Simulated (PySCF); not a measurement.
Ionisation of `CP(C)C(F)(F)F` (C3H6F3P)

Parent: `CP(C)C(F)(F)F` (C3H6F3P). Atom numbers as in the mapped SMILES `[CH3:1][P:2]([CH3:3])[C:4]([F:5])([F:6])[F:7]`.

Energies: ωB97X-D3(BJ)/ma-def2-TZVP (PySCF, density fitting, integration grid level 2) on PBE0-D3(BJ)/def2-SVP structures. Zero-point and thermal terms (298.15 K, 1 bar) come from unscaled PBE0-D3(BJ)/def2-SVP harmonic frequencies, with soft modes damped to free rotors in the entropy.

Frontier levels of the parent: HOMO -9.75 eV, LUMO 1.01 eV.

Oxidation to the radical cation:
* Vertical ionisation energy (electronic): 9.63 eV
* Adiabatic ionisation energy (with zero-point energy): 8.85 eV
* Adiabatic, electronic part: 8.87 eV
* Vertical gap at the product's structure: 7.91 eV
* Inner reorganisation energy (four-point): 1717 meV
* Relaxation of product / of parent: 757 / 959 meV
* ⟨S²⟩ of the product: 0.752
* Largest spin populations: P2 0.85
* Largest changes of atomic charge: P2 0.50
* Distances that move most (Å): P2–C3 1.845 → 1.788; C1–P2 1.845 → 1.789; C4–F6 1.337 → 1.313; C4–F5 1.337 → 1.313

Measured values (NIST Chemistry WebBook, evaluated or the median of agreeing entries): vertical ionisation energy 9.70 eV (computed 9.63, difference -0.07); adiabatic ionisation energy 9.00 eV (computed 8.85, difference -0.15).

Time and hardware: the PySCF run behind this (13 atoms in its input) took 20 min on one thread of Arm Neoverse V1, with a peak memory of 1.5 GiB. The host was shared with other jobs.
